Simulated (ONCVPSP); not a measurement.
Pseudopotential generation for palladium: ONCV, PBE, scalar-relativistic.

Input for ONCVPSP 4.0.1:

```
# ATOM AND REFERENCE CONFIGURATION
# atsym  z   nc   nv     iexc    psfile
  Pd 46.00    7    2        4      upf
#
#   n    l    f
    1    0    2.00
    2    0    2.00
    2    1    6.00
    3    0    2.00
    3    1    6.00
    3    2   10.00
    4    0    2.00
    4    1    6.00
    4    2    9.00
#
# PSEUDOPOTENTIAL AND OPTIMIZATION
# lmax
    2
#
#   l,   rc,      ep,       ncon, nbas, qcut
    0    1.45    0.04    4    7    4.10
    1    1.70    0.00    3    6    9.00
    2    1.75    0.00    4    9    9.50
#
# LOCAL POTENTIAL
# lloc, lpopt,  rc(5),   dvloc0
    4    5    1.40    1.00
#
# VANDERBILT-KLEINMAN-BYLANDER PROJECTORs
# l, nproj, debl
    0    1    3.50
    1    2    0.60
    2    3    2.70
#
# MODEL CORE CHARGE
# icmod, fcfact, rcfact
    3    3.50    1.40
#
# LOG DERIVATIVE ANALYSIS
# epsh1, epsh2, depsh
   -4.00    5.00    0.02
#
# OUTPUT GRID
# rlmax, drl
    6.00    0.01
#
# TEST CONFIGURATIONS
# ncnf
    4
# nvcnf
#   n    l    f
    2
    4    1    6.00
    4    2   10.00
#
    2
    4    1    6.00
    4    2    8.00
#
    2
    4    1    6.00
    4    2    7.00
#
    3
    4    1    6.00
    4    2    9.00
    5    1    1.00
#
```

Command:

```bash
oncvpsp.x < Pd.dat > Pd.out
```

Resulting log (shortened: citation, most of the input echo, consistency checks and plot data are left out):

```
ONCVPSP  (Optimized Norm-Conservinng Vanderbilt PSeudopotential)
scalar-relativistic version 4.0.1

#   n    l    f        energy (Ha)
    1    0    2.00    -8.8851456E+02
    2    0    2.00    -1.3008004E+02
    2    1    6.00    -1.1666410E+02
    3    0    2.00    -2.3793865E+01
    3    1    6.00    -1.9384142E+01
    3    2   10.00    -1.2381205E+01
    4    0    2.00    -3.5529763E+00
    4    1    6.00    -2.2955644E+00
    4    2    9.00    -5.3705891E-01

Reference configufation results
  iterations    21
  all-electron total energy (Ha)   -5.04555641D+03

Begin loop to  construct optimized pseudo wave functions
and semi-local pseudopoentials for all angular momenta

   Wellstate for l =  0  n =  6
     eigenvalue =   0.0400
     asymptotic potential =   0.5400
     half-point radius =  7.9215

Calculating optimized projector #   1

 for l=   0

    Fraction of norm inside rc  0.023802
    Optimizing pswf for qcut=   4.10 a_B^-1,  ecut=   8.39 Ha

optimize: ERROR ps0norm > uunorm, code will stop
```

The run stopped because the continuity conditions at rc already need more norm inside rc than the all-electron wave has, so norm conservation cannot be met.

The run took about 0.21 s on one core of a shared server CPU.
